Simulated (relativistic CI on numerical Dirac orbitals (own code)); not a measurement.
## Energy levels of Cn¹⁰³⁺

Computed by Dirac-Coulomb-Breit CI, separate exchange-only KLI orbitals for each configuration, model QED, unscaled Slater integrals (own radial code, finite nucleus).

CI space (outside the closed core 1s2): 2s2 2p5, 2s 2p6, 2s2 2p4 3s, 2s2 2p4 3p, 2s2 2p4 3d, 2p6 3s, 2s 2p5 3s, 2p6 3p, 2p6 3d, 2s2 2p4 4s, 2s 2p5 3p, 2s2 2p4 4p, 2s2 2p3 3s2, 2s2 2p4 4d, 2s2 2p4 4f, 2s 2p5 3d. Levels of other configurations are missing.

The lowest level is 2s2 2p5 2P°_3/2, with 100 % of that term; Hund's rules for 2s2 2p5 give 2P° with J = 3/2, in agreement.

| No. | Configuration | Term | J | E (eV) | % | Next component (%) | Lifetime (s) | jj configuration (%) |
| --- | --- | --- | --- | --- | --- | --- | --- | --- |
| 1 | 2s2 2p5 | 2P° | 3/2 | 0.0 | 100 |  |  | 2p3/2^3 (100) |
| 2 | 2s2 2p5 | 2P° | 1/2 | 11033.6 | 100 |  | 9.39e-14 | 2p1/2 2p3/2^4 (100) |
| 3 | 2s 2p6 | 2S | 1/2 | 11925.3 | 100 |  | 5.25e-16 | 2s (100) |
| 4 | 2s2 2p4 3s | 4P | 5/2 | 18456.2 | 67 | 33 2D | 2.79e-15 | 2p3/2^2 3s (100) |
| 5 | 2s2 2p4 3s | 2P | 3/2 | 18477.8 | 56 | 33 2D | 4.66e-16 | 2p3/2^2 3s (100) |
| 6 | 2s2 2p4 3s | 2S | 1/2 | 18583.8 | 66 | 22 4P | 9.28e-16 | 2p3/2^2 3s (100) |
| 7 | 2s2 2p4 3p | 2D° | 5/2 | 18711.4 | 37 | 26 4D° | 5.38e-14 | 2p3/2^2 3p1/2 (100) |
| 8 | 2s2 2p4 3p | 4P° | 3/2 | 18714.9 | 30 | 26 2P° | 1.01e-13 | 2p3/2^2 3p1/2 (100) |
| 9 | 2s2 2p4 3p | 2P° | 1/2 | 18831.6 | 74 | 19 4D° | 6.44e-14 | 2p3/2^2 3p1/2 (100) |
| 10 | 2s2 2p4 3p | 4D° | 7/2 | 21879.2 | 67 | 33 2F° | 6.49e-15 | 2p3/2^2 3p3/2 (100) |
| 11 | 2s2 2p4 3p | 2D° | 5/2 | 21881.0 | 52 | 39 4P° | 6.51e-15 | 2p3/2^2 3p3/2 (100) |
| 12 | 2s2 2p4 3p | 2P° | 1/2 | 21883.4 | 52 | 37 2S° | 6.53e-15 | 2p3/2^2 3p3/2 (100) |
| 13 | 2s2 2p4 3p | 2P° | 3/2 | 21974.8 | 49 | 28 2D° | 5.61e-15 | 2p3/2^2 3p3/2 (100) |
| 14 | 2s2 2p4 3p | 2P° | 3/2 | 22025.5 | 72 | 11 4D° | 6.47e-15 | 2p3/2^2 3p3/2 (100) |
| 15 | 2s2 2p4 3d | 2F | 7/2 | 22121.1 | 39 | 30 2G | 9.22e-15 | 2p3/2^2 3d3/2 (100) |
| 16 | 2s2 2p4 3d | 2F | 5/2 | 22127.1 | 30 | 30 4D | 9.56e-16 | 2p3/2^2 3d3/2 (100) |
| 17 | 2s2 2p4 3d | 4D | 3/2 | 22130.0 | 31 | 30 2D | 3.23e-15 | 2p3/2^2 3d3/2 (100) |
| 18 | 2s2 2p4 3d | 4P | 1/2 | 22136.1 | 54 | 23 2P | 3.83e-16 | 2p3/2^2 3d3/2 (100) |
| 19 | 2s2 2p4 3d | 2D | 3/2 | 22248.1 | 70 | 17 4F | 1.92e-15 | 2p3/2^2 3d3/2 (100) |
| 20 | 2s2 2p4 3d | 4F | 9/2 | 22711.6 | 67 | 33 2G | 4.44e-13 | 2p3/2^2 3d5/2 (100) |
| 21 | 2s2 2p4 3d | 2F | 7/2 | 22713.3 | 50 | 40 4D | 1.67e-13 | 2p3/2^2 3d5/2 (100) |
| 22 | 2s2 2p4 3d | 2P | 1/2 | 22739.1 | 65 | 21 2S | 2.42e-16 | 2p3/2^2 3d5/2 (100) |
| 23 | 2s2 2p4 3d | 2D | 5/2 | 22776.2 | 53 | 20 4P | 9.69e-17 | 2p3/2^2 3d5/2 (100) |
| 24 | 2s2 2p4 3d | 2P | 3/2 | 22777.5 | 47 | 33 2D | 8.93e-17 | 2p3/2^2 3d5/2 (100) |
| 25 | 2s2 2p4 3d | 2D | 5/2 | 22855.0 | 70 | 9 4D | 2.04e-16 | 2p3/2^2 3d5/2 (100) |
| 26 | 2s2 2p4 4s | 4P | 5/2 | 28257.2 | 67 | 33 2D | 1.25e-15 | 2p3/2^2 4s (100) |
| 27 | 2s2 2p4 4s | 2P | 3/2 | 28264.3 | 56 | 33 2D | 6.91e-16 | 2p3/2^2 4s (100) |
| 28 | 2s2 2p4 4p | 2D° | 5/2 | 28358.6 | 37 | 26 4D° | 1.21e-15 | 2p3/2^2 4p1/2 (100) |
| 29 | 2s2 2p4 4p | 4P° | 3/2 | 28360.2 | 30 | 26 2P° | 1.20e-15 | 2p3/2^2 4p1/2 (100) |
| 30 | 2s2 2p4 4s | 2S | 1/2 | 28380.4 | 66 | 22 4P | 9.44e-16 | 2p3/2^2 4s (100) |
| 31 | 2s2 2p4 4p | 2P° | 1/2 | 28479.5 | 74 | 19 4D° | 1.20e-15 | 2p3/2^2 4p1/2 (100) |
| 32 | 2s2 2p4 3s | 4P | 3/2 | 29544.4 | 88 | 9 2P | 5.65e-15 | 2p1/2 2p3/2^3 3s (100) |
| 33 | 2s2 2p4 3s | 2D | 5/2 | 29553.6 | 67 | 33 4P | 2.66e-15 | 2p1/2 2p3/2^3 3s (100) |
| 34 | 2s2 2p4 3s | 2P | 1/2 | 29561.6 | 67 | 33 4P | 5.47e-16 | 2p1/2 2p3/2^3 3s (100) |
| 35 | 2s2 2p4 3s | 2D | 3/2 | 29570.2 | 65 | 35 2P | 6.11e-16 | 2p1/2 2p3/2^3 3s (100) |
| 36 | 2s2 2p4 4p | 4D° | 7/2 | 29652.7 | 67 | 33 2F° | 4.98e-15 | 2p3/2^2 4p3/2 (100) |
| 37 | 2s2 2p4 4p | 2D° | 5/2 | 29653.0 | 52 | 39 4P° | 4.60e-15 | 2p3/2^2 4p3/2 (100) |
| 38 | 2s2 2p4 4p | 2P° | 1/2 | 29653.7 | 51 | 37 2S° | 4.30e-15 | 2p3/2^2 4p3/2 (100) |
| 39 | 2s2 2p4 4p | 2P° | 3/2 | 29679.4 | 52 | 23 2D° | 5.25e-15 | 2p3/2^2 4p3/2 (97) |
| 40 | 2s2 2p4 4d | 2F | 7/2 | 29743.6 | 39 | 30 2G | 1.57e-15 | 2p3/2^2 4d3/2 (100) |
| 41 | 2s2 2p4 4d | 2F | 5/2 | 29745.9 | 30 | 29 4D | 1.04e-15 | 2p3/2^2 4d3/2 (100) |
| 42 | 2s2 2p4 4d | 4D | 3/2 | 29747.7 | 29 | 28 2D | 1.44e-15 | 2p3/2^2 4d3/2 (100) |
| 43 | 2s2 2p4 4d | 4P | 1/2 | 29749.1 | 54 | 23 2P | 6.95e-16 | 2p3/2^2 4d3/2 (100) |
| 44 | 2s2 2p4 4p | 2P° | 3/2 | 29776.2 | 56 | 11 2s2 2p4 3p 4D° | 5.58e-15 | 2p3/2^2 4p3/2 (82) |
| 45 | 2s2 2p4 3p | 4P° | 1/2 | 29780.8 | 50 | 28 4D° | 6.24e-14 | 2p1/2 2p3/2^3 3p1/2 (100) |
| 46 | 2s2 2p4 3p | 4D° | 3/2 | 29784.1 | 41 | 21 2D° | 2.24e-14 | 2p1/2 2p3/2^3 3p1/2 (84) |
| 47 | 2s2 2p4 3p | 2F° | 5/2 | 29786.9 | 52 | 30 2D° | 5.94e-14 | 2p1/2 2p3/2^3 3p1/2 (100) |
| 48 | 2s2 2p4 4d | 2D | 3/2 | 29866.3 | 72 | 16 4F | 1.28e-15 | 2p3/2^2 4d3/2 (100) |
| 49 | 2s2 2p4 3p | 2P° | 3/2 | 29920.1 | 42 | 22 2D° | 2.73e-14 | 2p1/2 2p3/2^3 3p1/2 (94) |
| 50 | 2s2 2p4 4d | 4F | 9/2 | 29998.9 | 67 | 33 2G | 1.23e-15 | 2p3/2^2 4d5/2 (100) |
| 51 | 2s2 2p4 4d | 2F | 7/2 | 29999.6 | 50 | 40 4D | 1.23e-15 | 2p3/2^2 4d5/2 (100) |
| 52 | 2s2 2p4 4d | 2P | 1/2 | 30009.0 | 66 | 20 2S | 4.61e-16 | 2p3/2^2 4d5/2 (100) |
| 53 | 2s2 2p4 4d | 2D | 5/2 | 30023.0 | 54 | 19 4P | 2.22e-16 | 2p3/2^2 4d5/2 (100) |
| 54 | 2s2 2p4 4d | 2P | 3/2 | 30023.5 | 47 | 32 2D | 2.19e-16 | 2p3/2^2 4d5/2 (100) |
| 55 | 2s2 2p4 4f | 2G° | 9/2 | 30042.3 | 40 | 31 2H° | 5.66e-16 | 2p3/2^2 4f5/2 (100) |
| 56 | 2s2 2p4 4f | 2G° | 7/2 | 30044.2 | 35 | 24 4F° | 5.63e-16 | 2p3/2^2 4f5/2 (100) |
| 57 | 2s2 2p4 4f | 2F° | 5/2 | 30046.1 | 36 | 33 4F° | 5.69e-16 | 2p3/2^2 4f5/2 (100) |
| 58 | 2s2 2p4 4f | 4D° | 3/2 | 30047.4 | 43 | 33 2D° | 5.67e-16 | 2p3/2^2 4f5/2 (100) |
| 59 | 2s2 2p4 4f | 4D° | 1/2 | 30047.8 | 67 | 33 2P° | 5.60e-16 | 2p3/2^2 4f5/2 (100) |
| 60 | 2s2 2p4 4d | 2D | 5/2 | 30128.2 | 69 | 9 4D | 4.53e-16 | 2p3/2^2 4d5/2 (100) |
| 61 | 2s2 2p4 4f | 4G° | 11/2 | 30158.1 | 67 | 33 2H° | 6.11e-16 | 2p3/2^2 4f7/2 (100) |
| 62 | 2s2 2p4 4f | 2G° | 9/2 | 30159.2 | 49 | 39 4F° | 6.12e-16 | 2p3/2^2 4f7/2 (100) |
| 63 | 2s2 2p4 4f | 2F° | 5/2 | 30162.5 | 55 | 21 4D° | 5.85e-16 | 2p3/2^2 4f7/2 (61) |
| 64 | 2s2 2p4 4f | 2F° | 7/2 | 30162.7 | 54 | 18 4F° | 5.88e-16 | 2p3/2^2 4f7/2 (100) |
| 65 | 2s2 2p4 4f | 2D° | 3/2 | 30163.4 | 55 | 28 2P° | 5.96e-16 | 2p3/2^2 4f7/2 (100) |
| 66 | 2s2 2p4 4f | 2F° | 5/2 | 30167.1 | 44 | 33 2D° | 5.63e-16 | 2p3/2^2 4f5/2 (61) |
| 67 | 2s2 2p4 4f | 2F° | 7/2 | 30281.4 | 69 | 9 4D° | 6.02e-16 | 2p3/2^2 4f7/2 (100) |
| 68 | 2s 2p5 3s | 4P° | 5/2 | 30297.8 | 100 |  | 1.07e-15 | 2s 2p3/2^3 3s (100) |
| 69 | 2s 2p5 3s | 2P° | 3/2 | 30360.4 | 70 | 29 4P° | 4.07e-16 | 2s 2p3/2^3 3s (99) |
| 70 | 2s 2p5 3s | 2P° | 1/2 | 30481.3 | 88 | 11 4P° | 2.71e-16 | 2s 2p3/2^3 3s (100) |

Energies count from the lowest computed level; ° marks odd parity; lifetimes are radiative, by E1, M1, E2, M2 decay to levels of this space only. Filled j subshells are mostly left out of the jj labels.

The mean weight of the leading LS term, summed over parents, in these 70 levels is 58 %, and that of the leading jj configuration (from the same eigenvectors) 98 %, so jj coupling describes them better and the LS labels are nominal.

At this charge energies of transitions that change n are usually good to better than 1 %, and those within a shell (Δn = 0) to a few per cent.

LS names give the leading component of a level, which can be under half, so a name can repeat, a term be missing and a line seem to break the LS rules.

The calculation behind this took 0.49 s on one thread (processor not recorded).
